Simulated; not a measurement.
`C[SiH](N)[AlH][Cl]` + HCl → `C[SiH](N)Cl` + `[AlH2][Cl]`  (cleavage of the Si–Al bond)

Program: an electronic-structure code. Geometries: PBE0-D4/def2-TZVP. ΔE: electronic, gas phase. CCSD(T)/CBS adds triple-zeta CCSD(T) − MP2 to the extrapolated MP2 energy (def2 sets, frozen cores). This one scheme is used for every species. Functionals use def2-TZVPP. One conformer a species, not always the lowest.

```tsv
level	ΔE (kJ/mol)
PBE-D4	-109.2
CCSD/def2-TZVPP	-123.6
```

Question: What does CCSD(T)/CBS give? (An estimate is asked.)

Answer: the program gave: -125.3 kJ/mol. The listed levels differ from it by 16.1, 1.7 kJ/mol.

Largest T1 diagnostic among the species: 0.010.

In def2-TZVPP, CCSD(T) changes the Hartree–Fock value by +22.2 kJ/mol (the triples alone add +2.1 kJ/mol) and MP2 changes it by +11.2 kJ/mol. From PBE to PBE0 (25 % exact exchange), in def2-TZVPP and without D4, ΔE moves by −6.5 kJ/mol.

CCSD(T)/CBS has its own doubt, a few kJ/mol and more with outer-core shells, so smaller differences from it don't rank the levels.

Wall times of runs on species here: PBE0-D4/def2-TZVP relaxation (4 runs), 0.65 to 66 s each. They ran on 2 to 4 threads of AMD EPYC 7R13 or Arm Neoverse V1 (where recorded), plus one NVIDIA H100 GPU for one of the runs. Some shared hosts and GPUs; development build.
